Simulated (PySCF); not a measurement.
B(H)2(OH)(HNMe2) (C₂H₁₀BNO), SMILES BO.CNC (of its parts, which are bonded in the computed structure), neutral, multiplicity 1. Atoms are numbered in the order given.

```xyz
15

B     -0.5138    -0.4598    -1.0066
H      0.4206    -1.1991    -1.3366
H     -1.5751    -1.0535    -0.8056
O     -0.6682     0.7513    -1.7530
H      0.0330     0.8457    -2.3989
C      1.1057     0.8356     0.5712
N     -0.1008     0.0098     0.5537
C     -0.0317    -1.1324     1.4619
H      1.3054     1.2483     1.5725
H      1.9564     0.2159     0.2547
H      0.9687     1.6457    -0.1556
H     -0.8933     0.5982     0.8193
H      0.1640    -0.8163     2.4984
H      0.7743    -1.7984     1.1256
H     -0.9779    -1.6856     1.4085
```
Charge 0, spin multiplicity 1.

Geometry optimised at PBE0-D3(BJ)/def2-SVP. The structure was generated by enumeration; whether it is a known compound was not checked.

All values below come from B3LYP/pcSseg-1 (PySCF).

GIAO shieldings, no solvent; atoms listed in one row are averaged. δ = σ(ref) − σ: ¹¹B against BF3 (σ = 86.3 ppm); ¹H against TMS (σ = 31.68 ppm); ¹⁷O against H2O (σ = 333.8 ppm); ¹³C against TMS (σ = 181.3 ppm); ¹⁵N against NH3 (σ = 265.5 ppm), references at their B3LYP-D3(BJ)/def2-TZVP geometries, non-relativistic.

```csv
nucleus,atoms,count,δ (ppm)
¹¹B,B1,1,-11.5
¹H,H3,1,3.37
¹H,H2,1,2.87
¹H,"H9, H10, H11, H13, H14, H15",6,2.64
¹H,H12,1,2.10
¹H,H5,1,1.03
¹⁷O,O4,1,41.7
¹³C,"C6, C8",2,39.6
¹⁵N,N7,1,74.1
```
